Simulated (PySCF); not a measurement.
Bonds: Hf1-C2, Hf1-C4, Hf1-C5, Hf1-C6, Hf1-C7, Hf1-F15, Hf1-F16, Hf1-F17, C2-C3, C2-C4, C2-C7, C4-C5, C5-C6, C6-C7. C3 carries H8, H9, H10; C4 carries H11; C5 carries H12; C6 carries H13; C7 carries H14.

Computed data (PySCF): PBE0-D3(BJ)/def2-SVP geometry, NMR shieldings at KT2/pcSseg-1 (def2-TZVP on Hf)/GIAO. No solvent model, rapidly exchanging positions averaged, one computed conformer, scalar relativity only through the core potential.

Chemical shifts δ = σref − σ; TMS for 13C and 1H; 19F vs CFCl3, all at this level.

```csv
atoms,nucleus,count,δ (ppm)
C2,13C,1,122.4
F15/F16/F17,19F,3,59.7
H11/H14,1H,2,6.26
C3,13C,1,15.8
C5/C6,13C,2,?
H12/H13,1H,2,6.28
C4/C7,13C,2,112.2
H8/H9/H10,1H,3,?
```

Task: Complete the table.

Result: 
- C5/C6: 109.4 ppm, carbon bonded to 2 C, Hf, H
- H8/H9/H10: 2.38 ppm, hydrogen on a carbon bonded to C

Hf is described by an effective core potential, so it has no shielding of its own here; spin–orbit effects on the atoms bonded to it, which can be large, are absent, and the values of these neighbours are rough. Shifts are as computed, not scaled to solution data. Of 1211 compounds with measured shifts, 218 miss one by over three times the rms of a fit or turn the order of signals round; such compounds aren't used in these exercises. The averaged F atoms aren't alike in the static structure (σ from 68 to 85 ppm); the average presumes fast exchange among these sites. Unscaled 19F shifts against computed CFCl3 carry errors that often reach 10 to 50 ppm.

Cost: the KT2/pcSseg-1 Hf:def2-TZVP NMR shielding run behind this (17 atoms in its input) took 3 min of wall time on one thread of Intel Xeon at 2.5 GHz, with a peak memory of 1.1 GiB. The host was shared with other jobs, which can slow a run.
